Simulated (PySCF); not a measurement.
Geometry:
```csv
atom,x (Å),y (Å),z (Å)
Al1,0.190,0.354,-2.184
O2,0.435,0.776,-0.340
C3,1.258,-0.152,0.406
C4,0.279,-1.006,1.221
C5,-1.099,-0.367,0.969
C6,-0.759,1.012,0.440
H7,1.932,0.445,1.036
H8,1.856,-0.713,-0.324
H9,0.292,-2.051,0.886
H10,0.549,-0.985,2.286
H11,-1.639,-0.930,0.196
H12,-1.726,-0.324,1.870
H13,-1.494,1.461,-0.239
H14,-0.498,1.728,1.236
F15,1.699,0.613,-2.831
F16,-1.063,1.392,-2.559
F17,-0.241,-1.256,-2.011
```

Geometry: PBE0-D3(BJ)/def2-SVP; GIAO shifts from PySCF, gas phase, non-relativistic, averaged over equivalent atoms.

At PBE/pcSseg-1 (pcSseg-2 on Al) (219 basis functions, 73 s wall time on 1 thread of an Intel Xeon, shared host):
```tsv
atoms	δ (ppm)
Al1	60.9
O2	87.2
C3/C6	75.3
C4/C5	27.2
H7/H8/H13/H14	4.26
H9/H10/H11/H12	2.08
F15/F16/F17	-225.1
```

Referencing at the same level of theory: ²⁷Al (σ = 560.82 ppm) against [Al(H2O)6]3+; ¹⁷O (σ = 334.63 ppm) against H2O; ¹³C (σ = 180.03 ppm), ¹H (σ = 31.20 ppm) against TMS; ¹⁹F (σ = 144.73 ppm) vs CFCl3.

Task: Predict the values at B3LYP/pcSseg-1 (pcSseg-2 on Al) on the same geometry.

Result: 
```tsv
atoms	δ at B3LYP/pcSseg-1 (pcSseg-2 on Al)	change
Al1	61.0	+0.1
O2	75.5	-11.7
C3/C6	74.2	-1.1
C4/C5	26.6	-0.6
H7/H8/H13/H14	4.19	-0.07
H9/H10/H11/H12	2.05	-0.03
F15/F16/F17	-206.8	+18.3
```

Referencing at the same level of theory: ²⁷Al (σ = 571.15 ppm) against [Al(H2O)6]3+; ¹⁷O (σ = 334.04 ppm) against H2O; TMS for ¹³C (σ = 179.24 ppm) and ¹H (σ = 31.38 ppm); ¹⁹F (σ = 171.94 ppm) against CFCl3.

The largest change is at F15/F16/F17 (fluorine bonded to Al). Cost: 219 basis functions, 69 s wall time on 1 thread of an Intel Xeon, shared host.

The averaged H atoms aren't alike in the static structure (σ from 26 to 28 ppm); the average presumes fast exchange among these sites. Unscaled 19F shifts against computed CFCl3 carry errors that often reach 10 to 50 ppm. Experimental scales use liquid or dissolved standards, which lie at an offset from isolated H2O (liquid H2O: subtract about 36 ppm).
